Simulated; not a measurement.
`[BH2][AlH][O][SiH3]` → `[BH2][AlH][OH]` + `[SiH2]` at 400 K and 1 bar (silylene loss).

Gas-phase electronic energies from the program, PBE0-D4/def2-TZVP geometries. CBS: MP2 limit from def2 TZ/QZ plus the TZ coupled-cluster correction, frozen cores. This one scheme is used for every species. One conformer a species, not always the lowest.

```
              species  CCSD(T)/CBS energy (Eh)  H − E (kJ/mol)  S (J/(mol·K))
`[BH2][AlH][O][SiH3]`               -634.71196           182.5          422.6
     `[BH2][AlH][OH]`               -344.39123           130.3          325.1
             `[SiH2]`               -290.19011            44.2          218.1
```

H − E and S are ideal-gas, rigid-rotor, harmonic terms from PBE0-D4/def2-TZVP, for one conformer and one mirror image of each species. 1 Eh = 2625.50 kJ/mol, R = 8.31446 J/(mol·K).

Q: By hand: ΔE, ΔH, ΔS and ΔG.

A: ΔE = (-344.39123) + (-290.19011) − (-634.71196) = 0.13062 Eh = 342.9 kJ/mol. Δ(H − E) = 130.3 + 44.2 − 182.5 = -8.0, so ΔH = 334.9 kJ/mol. ΔS = 325.1 + 218.1 − 422.6 = 120.6 J/(mol·K). ΔG = 334.9 − 400 × (120.6)/1000 = 286.7 kJ/mol.

Q: By hand: the equilibrium constant, and the temperature at which ΔG would vanish if ΔH and ΔS stayed fixed.

A: log₁₀ K = −ΔG/(RT ln 10) = -37.4. ΔG = 0 at ΔH/ΔS = 2777 K, far beyond where these terms or the molecules hold.

The number of gas molecules changes by +1, which sets the sign of ΔS. A doubt of 5 kJ/mol in ΔE shifts log₁₀ K by 0.7 here. Other conformers and mirror images would add mixing entropy, several J/(mol·K) or more a flexible species. Modes under 60 cm⁻¹, often nearly free rotors, make the harmonic entropy too high. These are equilibria of isolated gas molecules and say nothing of rates. Largest T1 diagnostic: 0.014 (customary marks: 0.02 for closed shells, 0.045 for open ones).

Wall times of runs on species here (3 to 10 atoms): PBE0-D4/def2-TZVP relaxation (3 runs), 1.3 to 21 s each; PBE0-D4/def2-TZVP vibrational analysis (3 runs), 0.9 s to 2.2 min each. They ran on 2 threads of Arm Neoverse V1 or Arm Neoverse V2 (where recorded). Some hosts were shared with other jobs. The program was a development build.
